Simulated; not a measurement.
Consider the cleavage of the B–Si bond: `OB(O)[SiH2]F` + `[CH3][Al]([CH3])[OH]` → `[CH3][Al]([CH3])[O]B(O)O` + `F[SiH3]`.

Gas-phase electronic energies from the program, PBE0-D4/def2-TZVP geometries. CBS: MP2 limit from def2 TZ/QZ plus the TZ coupled-cluster correction, frozen cores. This one scheme is used for every species. Functionals use def2-TZVPP. One conformer a species, not always the lowest.

CCSD(T)/CBS gives -1.66 eV.

(1) Another level gave -1.56 eV. Which?
A. PBE0/def2-TZVPP
B. CCSD/def2-TZVPP
C. ωB97M-V/def2-TZVPP
D. ωB97X-V/def2-TZVPP

Largest T1 diagnostic among the species: 0.013.

Results:

(1) A. PBE0 -1.56, ωB97M-V -1.68, ωB97X-V -1.64, CCSD/def2-TZVPP -1.73 eV.

In def2-TZVPP, CCSD(T) changes the Hartree–Fock value by +0.28 eV (the triples alone add +0.04 eV) and MP2 changes it by +0.25 eV. From PBE to PBE0 (25 % exact exchange), in def2-TZVPP and without D4, ΔE moves by −0.13 eV.

CCSD(T)/CBS has its own doubt, a few kJ/mol and more with outer-core shells, so smaller differences from it don't rank the levels.

Wall times of runs on species here: PBE0-D4/def2-TZVP vibrational analysis (3 runs), 7.5 s to 4.7 min each. They ran on 2 threads of Intel Xeon Platinum 8259CL (where recorded). Some shared hosts; development build.
